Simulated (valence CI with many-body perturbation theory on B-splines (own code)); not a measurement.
Results of a calculation; reference values are marked as such.
# Es⁶⁸⁺: what the settings do

Method: valence CI with perturbative core correlation (CI+MBPT): three valence electrons over a frozen Dirac-Fock core [Ar] 3d10, a basis of 6 s, 6 p, 5 d, 3 f, 1 g functions for each j, with the one-electron correlation potential Σ1 (screened to all orders), the two-electron term Σ2, the three-electron term Σ3, Breit, model QED; selected single and double excitations, second order for the rest, scaled by the run's own slope (own B-spline code, finite nucleus).

No measured spectrum was set against this ion. As an estimate, large intervals hold to a few tenths of a per cent, small ones and those within an open d or f shell to about a per cent.

The reference run has the lowest level (4s^2 4p1/2) J=1/2 and an ionisation energy of 5354.00 eV. Its largest variational space holds 2871 state functions.

Levels are named by their leading jj configuration (3d3/2^4 stands for four electrons in 3d with j = 3/2), which in mixed levels can hold well under half, so a name can repeat and another be missing. Letters in brackets count levels of one name in rising energy.

Changed runs:
A. size limit of the variational space 10000 → 1500
B. averaging of valence orbitals over low configurations on → off
C. size limit of the variational space 10000 → 3000; second order for the rest on → off
D. start configuration 4s2 4p1 → 4s3 (bad on purpose)

Excitation energies of the reference run in cm⁻¹, and shifts in cm⁻¹:

| Level | Reference | A | B | C |
| --- | --- | --- | --- | --- |
| (4s 4p1/2^2) J=1/2 | 1369700 | 0 | +6.8 | 0 |
| (4s^2 4p3/2) J=3/2 | 3818230 | -0.1 | -2.7 | 0 |
| (4s 4p1/2 4p3/2) J=3/2 [a] | 5010160 | 0 | +12 | +0.1 |
| (4s 4p1/2 4p3/2) J=5/2 | 5119150 | 0 | +11 | +0.3 |
| (4s 4p1/2 4p3/2) J=3/2 [b] | 5258710 | +0.1 | +5.2 | +0.4 |
| (4s 4p1/2 4p3/2) J=1/2 | 5280540 | 0 | +5.0 | +0.2 |
| (4s^2 4d3/2) J=3/2 | 5881890 | -0.1 | +52 | +0.2 |
| (4s^2 4d5/2) J=5/2 | 6615930 | +0.1 | +53 | +0.3 |
| (4p1/2^2 4p3/2) J=3/2 | 6619470 | 0 | +10 | +0.1 |
| (4s 4p1/2 4d3/2) J=3/2 [a] | 6968760 | -0.2 | +53 | +0.1 |
| (4s 4p1/2 4d3/2) J=5/2 | 7073180 | -0.6 | +57 | +0.1 |
| (4s 4p1/2 4d3/2) J=1/2 | 7232080 | 0 | +70 | +0.4 |
| Ionisation energy (eV) | 5354.00 | 0 | +0.0021 | 0 |

Run D: It gave no result: a shell was given more electrons than it holds. The program said: "a valence shell holds more than 4l+2 electrons".

Cost: 4 of the runs behind this took 12 to 13 s of wall time each, on one thread of AMD EPYC 9R45 (Zen 5). The hosts were shared with other jobs.
